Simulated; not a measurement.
```yaml
crystal:
  periodic: [false, false, false]
  atoms:
    - {symbol: Zr, position_ang: [0.000522, -0.000630, 0.084237]}
    - {symbol: F, position_ang: [0.012219, -0.014926, 1.964656]}
    - {symbol: Cl, position_ang: [2.193056, 0.010953, -0.696636]}
    - {symbol: Cl, position_ang: [-1.107802, 1.905232, -0.661646]}
    - {symbol: Cl, position_ang: [-1.097994, -1.900619, -0.690610]}
basis:
  gaussian: {orbitals: cc-pVTZ-DK}
total_charge: 1
magnetization: {spin_polarized: true, initial_magnetization: 1}
hamiltonian: {xc: {name: CCSD(T)}}
scf: {omitted_lower_state_checks: [starts]}
output: {forces: true}
```

```sh
$ dft run in.yaml --threads 4 --pin off --events-out ev --progress --plain --max-ram 3916MiB
```

Output, abridged:

```
Error: YAML parse error: error: line 13 column 19: hamiltonian.xc: no functional is named "CCSD(T)"; the names, which are not case-sensitive, are SVWN5, SPW92, PBE, PBE0, PBEsol, revPBE, revPBE0, RPBE, rPW86-PBE, HSE06, wPBEh, LC-wPBE, HISS, HF, BLYP, B3LYP, B3LYP5, BHLYP, CAM-B3LYP, r2SCAN, r2SCANh, r2SCAN0, r2SCAN50, B97, wB97, wB97X, wB97X-V, B97M-V, wB97M-V, B2PLYP, B2GP-PLYP, PBE0-DH, PBE-QIDH
11 | total_charge: 1
12 | magnetization: {spin_polarized: true, initial_magnetization: 1}
13 | hamiltonian: {xc: {name: CCSD(T)}}
14 | scf: {omitted_lower_state_checks: [starts]}
15 | output: {forces: true}
```

(1) What is wrong with this run?

Answers

(1) The method's name isn't one that the program takes here. The program refused the input.

The calculation behind this (5 atoms in its input) lasted 0.05 s of wall time on 4 threads of Arm Neoverse V2. The host was shared, so the time is rough. The program was a development build.
